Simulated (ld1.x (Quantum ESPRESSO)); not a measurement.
**PBE RRKJ dataset for ytterbium (Yb), non-relativistic all-electron reference.**

ld1.x (Quantum ESPRESSO) 7.5 input, shortened:

```
&input
   title='Yb', zed=70., rel=0, dft='PBE', iswitch=3,
   config='[Xe] 4f14 5d0 6s1.5 6p0'
 /
 &inputp
   pseudotype=2, tm=.false., rho0=0.02, lloc=1,
   nlcc=.true., new_core_ps=.true.
 /
4
5S  1  0   2.00   0.00  2.05  2.05  0.0
5D  3  2   0.00   0.00  3.35  3.35  0.0
4F  4  3  14.00   0.00  1.10  1.10  0.0
5P  2  1   6.00   0.00  2.50  2.50  0.0
 &test
   configts(1)='4f14 5s2 5p6 5d0 6s1.5 6p0'
 /
```

Occupied shells without a wave of their own: 6s. They enter only through the test configuration that unscreens the potential, and ld1.x also counts them in the model core charge.

All-electron outer shells of the reference configuration (PBE, non-relativistic, ld1.x):

```csv
shell,level (eV),outermost node (bohr),outermost maximum (bohr)
4p,-318.17,0.27,0.49
4d,-182.09,0.24,0.49
5s,-48.74,0.63,1.16
5p,-29.17,0.65,1.29
4f,-10.59,–,0.47
6s,-5.99,1.60,3.50
5d,-4.12,0.70,1.94
6p,-3.35,1.87,4.38
```

Task: Is a potential produced?

Result: No. ld1.x (Quantum ESPRESSO) 7.5 stopped with "run_pseudo: Errors in PS-KS equation": the pseudo-atom solver did not find the valence states with the expected number of nodes, which is the usual sign of a ghost state. Before that it printed "Warning: n=4, l=3 expected 0 nodes, found 1".

The run behind this lasted 0.77 s of wall time on one thread (processor not recorded).
